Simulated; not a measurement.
Results of a calculation; reference values are marked as such.
The astatine ion At+, 84 electrons, occupied as [Hg] 6p4 (the NIST ground configuration).

Level of theory: Dirac Kohn-Sham, PBE, spin-unpolarised, spherical densities, point nucleus; open shells are shared between the two j in proportion to 2j + 1; speed of light set to 13703.6 atomic units (100 times the physical value, a model run) (a radial shooting solver on a logarithmic mesh with Libxc functionals).

Energy parts (hartree):
| part | energy |
|---|---|
| total | -21270.4041 |
| kinetic | 21265.9596 |
| electron-nucleus | -50540.6744 |
| Hartree | 8388.0811 |
| exchange-correlation | -383.7704 |

Orbitals (lengths in bohr, moments of r in powers of bohr; r(max) is where P^2 peaks):
orbital     occ.  eigenvalue (hartree)   r(max)
1s1/2          2             -3129.780  0.01182
2s1/2          2             -532.4190  0.06408
2p1/2          2             -513.4950  0.04965
2p3/2          4             -513.4877  0.04965
3s1/2          2             -129.4218   0.1742
3p1/2          2             -120.3405   0.1635
3p3/2          4             -120.3389   0.1635
3d3/2          4             -103.3851   0.1280
3d5/2          6             -103.3847   0.1280
4s1/2          2             -30.18179   0.3844
4p1/2          2             -26.13067   0.3822
4p3/2          4             -26.13027   0.3822
4d3/2          4             -18.62618   0.3718
4d5/2          6             -18.62609   0.3718
4f5/2          6              -8.37619   0.3235
4f7/2          8              -8.37617   0.3235
5s1/2          2              -5.78041   0.8208
5p1/2          2              -4.35129   0.8567
5p3/2          4              -4.35121   0.8567
5d3/2          4              -1.96344   0.9596
5d5/2          6              -1.96343   0.9596
6s1/2          2              -0.85018    1.918
6p1/2    1.33333              -0.53099    2.194
6p3/2    2.66667              -0.53098    2.194

The highest occupied level is 6p3/2 at -14.449 eV. The density falls to 0.001 e/bohr^3 at r = 4.41 bohr.

The calculation behind this needed 0.25 s of wall time on one thread (processor not recorded).
